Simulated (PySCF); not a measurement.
**Worked example: dipole moment from atomic charges**

B(F)2(Cl)(OH2) (BClF2H2O), SMILES FB(F)Cl.O (of its parts, which are bonded in the computed structure), neutral, multiplicity 1. Atoms are numbered in the order given.

```xyz
7

B      0.2761     0.2178     0.0000
F      0.8043     0.7047     1.1453
F      0.8043     0.7047    -1.1453
Cl    -0.1870    -1.5229     0.0000
O     -1.2716     1.0957     0.0000
H     -1.2527     1.6751    -0.7803
H     -1.2527     1.6751     0.7803
```

Coordinates come from a B3LYP-D3(BJ)/def2-SVP optimisation.

Charges (e) from CAM-B3LYP/def2-TZVP in PySCF:

```tsv
atom	ESP fit	IAO
B1	0.507	0.639
F2	-0.283	-0.375
F3	-0.283	-0.375
Cl4	-0.199	-0.178
O5	-0.644	-0.513
H6	0.451	0.401
H7	0.451	0.401
```

The dipole moment of the full density is 4.79 D.

Q: What dipole moment does each set of point charges give, and which comes closer in size to that of the density? Does it also point the same way?

A: 
μ = Σ q r, and 1 e Å = 4.8032 D.
ESP fit: Σ q r = (-0.589, 0.820, 0.000) e Å, |μ| = 4.85 D.
IAO: Σ q r = (-0.746, 0.663, 0.000) e Å, |μ| = 4.79 D.
IAO comes closer in size, but by chance, since its direction is off. The density's dipole is (-2.82, 3.87, 0.00) D, larger along y than along x, as with the ESP fit; IAO's is larger along x. As a vector, the ESP fit is closer. Point charges leave out the atoms' own dipoles (lone pairs, polarised bonds); fits to the potential absorb them, partitions of the density don't.
